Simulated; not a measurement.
Ideal-gas functions of AlFH₂OTe (`[OH][Al]([F])[TeH]`) at 600 K and 1 bar, from a frequency run at PBE0-D4/def2-TZVP.

Molar mass 191.6 g/mol, point group Cs (symmetry number 1), electronic degeneracy 1, moments of inertia 78.641, 390.312, 468.953 u Å². Harmonic wavenumbers (cm⁻¹, unscaled): 126, 178, 186, 231, 303, 340, 513, 601, 793, 945, 2151, 3974.

Use S(trans) = R[1.5 ln M + 2.5 ln T − 1.1517]; rotational temperatures θ = 24.2544 K / I; S(rot) = R[ln(√π/σ · √(T³/θAθBθC)) + 1.5]; for each mode x = 1.438777 ν̃/T, S = R[x/(eˣ − 1) − ln(1 − e⁻ˣ)] and H = RT x/(eˣ − 1); 1 cm⁻¹ = 0.0119627 kJ/mol; R = 8.31446 J/(mol·K).

Question: By hand: the entropy, in J/(mol·K).

Answer: Translation 188.9. Rotation: θ = 0.3084, 0.0621, 0.0517 K, giving 125.8. Vibration, mode by mode: 18.30, 15.46, 15.10, 13.33, 11.15, 10.24, 7.10, 5.96, 4.12, 3.09, 0.30, 0.01, in all 104.1. Electronic 0.0. Sum 418.8 J/(mol·K).

Question: By hand: H − E and G − E in kJ/mol, counted from the electronic energy.

Answer: Zero-point energy ½ × 10341 × 0.0119627 = 61.9; thermal vibration 30.5; translation, rotation and pV give 4 RT = 20.0. H − E = 112.4 kJ/mol, and G − E = 112.4 − 600 × 418.8/1000 = -138.9 kJ/mol.

Vibration gives 25 % of the entropy, 18.3 J/(mol·K) of it from the mode under 150 cm⁻¹: soft modes count most, and the harmonic formula is weakest for them. The sum counts one conformer and one mirror image; others add a mixing term.

Wall-clock times of runs on this molecule (6 atoms): PBE0-D4/def2-TZVP relaxation, 34 s; PBE0-D4/def2-TZVP vibrational analysis, 97 s. They ran on 2 threads of Arm Neoverse V1. The hosts were shared, so the times are rough. The program was a development build.
